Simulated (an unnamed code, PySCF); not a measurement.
Energy difference R1 + R2 → P1, each structure at its B3LYP-D3(BJ)/def2-TZVP stationary point, reached from a drawn start (curvature not checked).
R1, H6OSi2 (SMILES [SiH3]O[SiH3]) (charge 0, multiplicity 1):
| atom | x (Å) | y (Å) | z (Å) |
|---|---|---|---|
| O | -0.0035 | -0.1903 | -0.4252 |
| Si | 1.5784 | -0.0497 | -0.0303 |
| H | 1.7540 | -0.2138 | 1.4323 |
| H | 2.3367 | -1.1000 | -0.7427 |
| H | 2.0820 | 1.2834 | -0.4329 |
| Si | -1.5788 | 0.0217 | -0.0359 |
| H | -2.3807 | -0.9984 | -0.7446 |
| H | -1.7658 | -0.1261 | 1.4271 |
| H | -2.0222 | 1.3733 | -0.4476 |
P1, H8O2Si2 (SMILES O.[SiH3]O[SiH3]) (charge 0, multiplicity 1):
```xyz
12

O     -0.141    -0.063     0.227
Si     1.460    -0.006     0.642
H      1.569     0.173     2.109
H      2.112    -1.265     0.236
H      2.086     1.143    -0.046
Si    -1.638     0.012     0.914
H     -2.540    -0.864     0.138
H     -1.568    -0.441     2.322
H     -2.134     1.406     0.869
H     -0.023    -0.327    -1.796
O      0.373    -0.345    -2.677
H      0.445     0.578    -2.938
```
R2, H2O (SMILES O) (charge 0, multiplicity 1):
```xyz
3

O      0.00000     0.00000     0.38961
H      0.00000     0.76499    -0.19486
H      0.00000    -0.76499    -0.19486
```

P less R. No zero-point or thermal terms. One arrangement of each flexible species, with no search for the lowest. No counterpoise correction.

Correlated levels freeze the cores.

Programs: unnamed code; PySCF for the D3/D4 terms. All values are computed, each at the level named.

Problem. Give the reaction energy at the level PBE-D3(BJ)/def2-TZVPPD.

Solution. -3.6 kcal/mol

Problem. Estimate the reaction energy that wB97M-V/def2-TZVPPD returns for this input.

Solution. -3.0 kcal/mol

Problem. Give the reaction energy at the level CCSD(T)/aug-cc-pV(D+d)Z.

Solution. -4.7 kcal/mol
